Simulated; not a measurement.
**What each rung costs, and what it gives**

Saddle point of CH6ClNSi, singlet (CH₆ClNSi ([CH3][SiH]([NH2])[Cl]) → SiNH₂Cl ([NH][SiH][Cl]) + CH₄; bonds formed: C2–H4; bonds broken: Si1–C2, N3–H4), PBE0-D4/def2-TZVP structure:

```
atom    x (Å)    y (Å)    z (Å)
 Si1  -0.8030  -0.3606  -0.3822
  C2   1.1363   0.4101  -0.0516
  N3  -1.2931   0.1673   1.0590
  H4   0.1552   0.4777   0.7670
  H5  -1.0141   0.2622  -1.7114
 Cl6  -0.5799  -2.3601  -0.8467
  H7   1.2305   1.3220  -0.6370
  H8   1.5045  -0.4514  -0.6187
  H9   1.7982   0.4530   0.8210
 H10  -2.1346   0.0798   1.6005
```

Barriers are electronic and count from the start structure reached by relaxing down the imaginary mode.

Basis: as named in each row; cores frozen in the correlated methods. B3LYP uses VWN-RPA correlation. Extrapolation: Hartree–Fock as exp(−7.88 √X), correlation as X^−2.97.

Times are rough, for one single point on 4 threads of a shared host (Arm Neoverse V1).

The estimate by CCSD(T) at an estimated basis limit (MP2 extrapolated from triple and quadruple zeta, plus CCSD(T) − MP2 in triple zeta) is 83.92 kcal/mol.

```csv
method,basis,time (s),barrier (kcal/mol),method less estimate
HF,STO-3G,under 1,175.33,91.41
PBE-D4,STO-3G,under 1,125.90,41.98
SPW92,def2-SVP,under 1,72.51,-11.40
B3LYP-D4,6-31G,under 1,99.54,15.62
PBE-D4,def2-SVP,under 1,76.38,-7.53
PBE0-D4,def2-SVP,1,83.13,-0.79
SPW92,def2-TZVPP,1,71.23,-12.69
PBE-D4,def2-TZVPP,2,74.96,-8.96
BLYP-D4,def2-TZVPP,2,78.02,-5.89
B3LYP-D4,def2-TZVPP,2,82.76,-1.15
BHLYP-D4,def2-TZVPP,2,89.75,5.83
PBE0-D4,def2-TZVPP,3,81.10,-2.82
CAM-B3LYP-D4,def2-TZVPP,3,85.11,1.19
CCSD(T),def2-SVP,3,88.85,4.93
r2SCAN-D4,def2-TZVPP,4,79.48,-4.44
r2SCAN0-D4,def2-TZVPP,4,83.55,-0.37
wB97M-V,def2-SVP,4,85.28,1.36
B2PLYP,def2-TZVPP,5,83.45,-0.47
PBE-QIDH,def2-TZVPP,5,84.41,0.50
RPA on PBE,def2-TZVPP,6,83.86,-0.06
wB97X-V,def2-TZVPP,7,85.43,1.51
wB97M-V,def2-TZVPP,8,83.57,-0.35
B97M-V,def2-TZVPP,10,82.63,-1.29
MP2,def2-QZVPP,19,82.09,-1.83
CCSD(T),def2-TZVPP,89,84.74,0.82
```

All methods are single points on the PBE0-D4 structures.

The T1 diagnostic stays at or below 0.016.

Labels in which every atom is bracketed show which atoms are joined, not bond orders.
